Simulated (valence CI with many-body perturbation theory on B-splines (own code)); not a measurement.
# Which ion has this spectrum?

A relativistic CI+MBPT calculation for an atom or ion with 6 electrons gives these levels (× 10³ cm⁻¹):

| J | Parity | E | g |
| --- | --- | --- | --- |
| 0 | even | 0.00 |  |
| 1 | even | 111001 | 1.42 |
| 2 | even | 111049 | 1.06 |
| 2 | odd | 114939 | 1.40 |
| 1 | odd | 116375 | 1.08 |
| 2 | even | 223397 | 1.24 |
| 0 | even | 224435 |  |
| 2 | odd | 225927 | 1.50 |
| 3 | odd | 226169 | 1.22 |
| 0 | odd | 227612 |  |
| 2 | odd | 227854 | 0.97 |
| 1 | odd | 227898 | 1.22 |
| 1 | odd | 227912 | 1.23 |
| 2 | even | 232096 | 1.24 |

The energies are calculated, and their last digits are not significant.

Problem. Which is it?
A. Ts111+
B. Lv110+
C. Fl108+
D. Og112+

Solution. B. Lv110+, ground level (2s^2 2p1/2^2) J=0.

Cost: the calculation behind this took 72 s on one thread of Intel Xeon 6975P-C (Granite Rapids). The host was shared, so the time is rough.
